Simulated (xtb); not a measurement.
C₂H₂Cl₂, SMILES Cl/C=C\Cl. All values are semi-empirical tight-binding results from xtb (GFN2-xTB unless named), good for trends rather than for accurate numbers. Geometry optimised at GFN2-xTB.

Optimised geometry:

```xyz
6

Cl     0.0000     1.6116    -0.4539
C      0.0000     0.6625     0.9713
C      0.0000    -0.6625     0.9713
Cl     0.0000    -1.6116    -0.4539
H      0.0000     1.2288     1.8889
H      0.0000    -1.2288     1.8889
```
Charge 0, spin multiplicity 1.

Computed properties:
```
Quantity                                         Result
----------------------------------------  -------------
point group as xtb finds it                         C2v
orbital gap                                     4.20 eV
dipole moment                                    1.88 D
zero-point energy                         20.3 kcal/mol
G − E(el) at 298.15 K (modified RRHO)      2.9 kcal/mol
static polarisability (D4 model)             52.5 bohr³
solvation energy, GFN2-xTB/ALPB(water)    -2.5 kcal/mol
solvation energy, GFN2-xTB/ALPB(benzene)  -3.8 kcal/mol
```

### Question
Give the atomic charges and the Wiberg bond orders between heavy atoms. (Estimate from the structure and the level; the computed values follow.)

### Answer
charges (e) Cl1 -0.12, C2 0.04, C3 0.04, Cl4 -0.12, H5 0.09, H6 0.09. Bond orders Cl1–C2 1.02, C2–C3 1.84, C3–Cl4 1.02.
